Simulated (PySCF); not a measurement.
C₃H₉FSi, SMILES C(C)[Si@H](C)F. Atoms are numbered in the order given.

```xyz
14

C      1.7732    -1.5440     0.0010
C      1.0882    -0.3875    -0.7422
Si    -0.2126     0.5068     0.2721
C     -1.6308    -0.6126     0.7544
F     -0.8145     1.7255    -0.6439
H      2.5441    -2.0272    -0.6202
H      1.0520    -2.3255     0.2913
H      2.2679    -1.1970     0.9234
H      1.8361     0.3567    -1.0687
H      0.6053    -0.7539    -1.6660
H      0.3999     1.1357     1.4783
H     -1.2809    -1.4232     1.4146
H     -2.4142    -0.0544     1.2912
H     -2.0873    -1.0723    -0.1373
```
Charge 0, spin multiplicity 1.

The structure is a stationary point at B3LYP-D3(BJ)/def2-SVP. The structure was generated by enumeration; whether it is a known compound was not checked. One conformer was computed; it need not be the lowest.

Two levels are set side by side: PBE/pcSseg-1 (PySCF) and HF/pcSseg-1 (PySCF). GIAO shifts against CFCl3 (¹⁹F), TMS (²⁹Si), TMS (¹H), TMS (¹³C) at the same level; non-relativistic, no solvent, atoms listed together averaged. Differences are taken from unrounded values.

```tsv
quantity	HF
δ(¹³C) of C1 (ppm)	8.9
δ(¹³C) of C2 (ppm)	8.4
δ(²⁹Si) of Si3 (ppm)	18.5
δ(¹³C) of C4 (ppm)	-0.3
δ(¹⁹F) of F5 (ppm)	-159.9
δ(¹H) of H11 (ppm)	4.76
```

What does PBE give, and how far is it from HF? (An estimate is asked for; the answer gives what the named calculation found.)


```tsv
quantity	PBE	PBE minus HF
δ(¹³C) of C1 (ppm)	9.2	0.4
δ(¹³C) of C2 (ppm)	13.9	5.5
δ(²⁹Si) of Si3 (ppm)	32.9	14.4
δ(¹³C) of C4 (ppm)	-0.3	0.0
δ(¹⁹F) of F5 (ppm)	-224.1	-64.3
δ(¹H) of H11 (ppm)	5.53	0.77
```

Rough cost on one machine, each run with all the roots and properties that it gave: HF against PBE within a factor of 2.
